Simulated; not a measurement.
**A geometry optimisation of C3H2MgO with PBE0-D3(BJ)/pcseg-1**

The starting geometry of this gas-phase singlet was optimised with GFN2-xTB.

```xyz
7

C    -0.1444    0.2705   -0.1696
C     0.9021    0.7914    0.2983
C     2.0922    1.4561    0.1834
Mg    1.7912    3.6483    0.5222
O    -1.1431   -0.3400   -0.3758
H     2.5629    1.5414   -0.8113
H     2.8134    1.3399    1.0018
```

Problem. Predict what becomes of its bonds when it is optimised with PBE0-D3(BJ)/pcseg-1.

Solution. It loosens into C3H2O + Mg, which stay close as a complex. Contacts that open: C3–Mg4 (2.24 → 3.05 Å).

The energy falls by 0.32 eV over 11 steps:

| step | E − E(last) (eV) |
| --- | --- |
| 1 | 0.315 |
| 2 | 0.173 |
| 3 | 0.093 |
| 4 | 0.028 |
| 5 | 0.008 |
| 7 | 0.001 |
| 8 | 0.000 |
| 9 | 0.000 |
| 10 | 0.000 |
| 11 | 0.000 |

Final geometry (Å):

```xyz
7

C    -0.1596    0.1606   -0.1587
C     0.9634    0.5994    0.2925
C     2.1420    1.2054    0.1557
Mg    1.7806    4.1981    0.5860
O    -1.2189   -0.2776   -0.4107
H     2.5460    1.4977   -0.8209
H     2.8209    1.3241    1.0052
```

No frequencies were run, so the end isn't proven a minimum. Run with an electronic-structure code, 18 s on 1 thread of Intel(R) Xeon(R) Platinum 8488C (Sapphire Rapids), with other jobs on the host.
